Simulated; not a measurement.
All-electron atom: the lawrencium ion Lr+ in [Rn] 5f14 7s2.

Method: Dirac Kohn-Sham, PBE, spin-unpolarised, spherical densities, point nucleus; computed with a radial shooting solver on a logarithmic mesh with Libxc functionals.

Energy parts (hartree):
part                        energy
total                  -37785.3277
kinetic                 50254.3235
electron-nucleus      -101250.1176
Hartree                 13805.7057
exchange-correlation     -595.2393

Orbitals (lengths in bohr, moments of r in powers of bohr):
| orbital | occ. | eigenvalue (hartree) | <r> | small-component weight |
|---|---|---|---|---|
| 1s1/2 | 2 | -5654.093 | 0.01138 | 1.68e-01 |
| 2s1/2 | 2 | -1104.706 | 0.04689 | 4.06e-02 |
| 2p1/2 | 2 | -1067.978 | 0.03730 | 4.07e-02 |
| 2p3/2 | 4 | -816.3805 | 0.04918 | 3.25e-02 |
| 3s1/2 | 2 | -288.6004 | 0.1231 | 1.41e-02 |
| 3p1/2 | 2 | -272.1108 | 0.1149 | 1.41e-02 |
| 3p3/2 | 4 | -212.4318 | 0.1361 | 1.16e-02 |
| 3d3/2 | 4 | -187.9418 | 0.1165 | 1.15e-02 |
| 3d5/2 | 6 | -176.7911 | 0.1225 | 1.10e-02 |
| 4s1/2 | 2 | -78.34381 | 0.2651 | 5.34e-03 |
| 4p1/2 | 2 | -70.71613 | 0.2619 | 5.23e-03 |
| 4p3/2 | 4 | -54.30077 | 0.3018 | 4.30e-03 |
| 4d3/2 | 4 | -42.70622 | 0.2947 | 4.08e-03 |
| 4d5/2 | 6 | -39.85520 | 0.3059 | 3.87e-03 |
| 4f5/2 | 6 | -24.57833 | 0.2873 | 3.52e-03 |
| 4f7/2 | 8 | -23.77257 | 0.2926 | 3.44e-03 |
| 5s1/2 | 2 | -18.54046 | 0.5351 | 1.90e-03 |
| 5p1/2 | 2 | -15.35393 | 0.5499 | 1.79e-03 |
| 5p3/2 | 4 | -10.99550 | 0.6331 | 1.42e-03 |
| 5d3/2 | 4 | -6.44638 | 0.6869 | 1.19e-03 |
| 5d5/2 | 6 | -5.81070 | 0.7148 | 1.11e-03 |
| 5f5/2 | 6 | -0.76731 | 0.9755 | 6.37e-04 |
| 5f7/2 | 8 | -0.66985 | 1.010 | 6.03e-04 |
| 6s1/2 | 2 | -2.88527 | 1.173 | 4.65e-04 |
| 6p1/2 | 2 | -1.91944 | 1.301 | 3.74e-04 |
| 6p3/2 | 4 | -1.23895 | 1.584 | 2.49e-04 |
| 7s1/2 | 2 | -0.42162 | 3.179 | 5.85e-05 |

The highest occupied level is 7s1/2 at -11.473 eV. The density falls to 0.001 e/bohr^3 at r = 4.56 bohr. Summed over all electrons, <r^2> = 70.09 bohr^2, which gives a Langevin (diamagnetic) susceptibility term of -55.5 x 10^-6 cm^3/mol. For comparison, the ionisation energy in NIST's Atomic Spectra Database is 14.54 eV (theoretical). In exact Kohn-Sham theory the highest level is minus the ionisation energy, but local and semilocal functionals leave it too shallow, through self-interaction and a potential that decays too fast; potentials with the right tail come closer.

Run time: the run behind this took 0.15 s (wall time) on one thread (processor not recorded).
